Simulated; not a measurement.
Results of a calculation; reference values are marked as such.
Eu3+, configuration [Xe] 4f6. Level of theory: Dirac Kohn-Sham, BP86, spin-unpolarised, spherical densities, point nucleus; open shells fill j = l - 1/2 first (a radial shooting solver on a logarithmic mesh with Libxc functionals).

Radial electron density D(r) = 4 pi r^2 rho(r):

r (bohr)   D(r) (e/bohr)
0.0009197          3.419
0.001227           5.484
0.001636           8.684
0.002182           13.52
0.00291            20.56
0.003913           30.64
0.005219           43.35
0.00696            58.11
0.009284           72.63
0.01238            83.06
0.01651            85.69
0.02203            80.67
0.02938            75.61
0.03918            81.93
0.05226            100.2
0.0697             110.8
0.09371            96.97
0.125              83.06
0.1667             93.64
0.2223             91.75
0.2966             55.69
0.3955             40.06
0.5276             47.41
0.7036             34.63
0.9385             17.32
1.252              11.06
1.683              6.378
2.245              2.039
2.994             0.2939
3.993            0.01625
5.325          0.0002938

D(r) has 4 maxima, at r = 0.0156, 0.0686, 0.193, 0.528 bohr, and minima at 0.0301, 0.126, 0.380 bohr, inside which lie 2.02, 11.16, 29.27 electrons.

Timing: the calculation behind this took 0.19 s (wall time) on one thread (processor not recorded).
